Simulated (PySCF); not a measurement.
Level of theory: PySCF, PBE, basis Ac Stuttgart RSC 1997 with ECP60, F def2-SVP (scalar-relativistic core potentials, no spin–orbit coupling, density fitting). Open shells, if any, are unrestricted.

Task: What shape and geometry does isolated singlet AcF₂⁺ take (every ligand bound to Ac)?

Result: Formally Ac is in oxidation state +3, with 0 electrons left for the f, d and s shells; the Mulliken f population is 0.39. The lowest minimum found is a singlet of C2v symmetry with Ac–F 2.113 Å (×2); F–Ac–F 110.1°. Its harmonic wavenumbers are 98 (a1), 585 (b2), 598 (a1) cm⁻¹ and its dipole moment is 5.95 D about the centre of mass.

Only a few start shapes were tried, so a lower isomer may exist. Spin–orbit coupling, left out here, can matter for elements this heavy.

Timing: the PySCF run behind this (3 atoms in its input) took 38 s of wall time on 4 threads (processor not recorded).
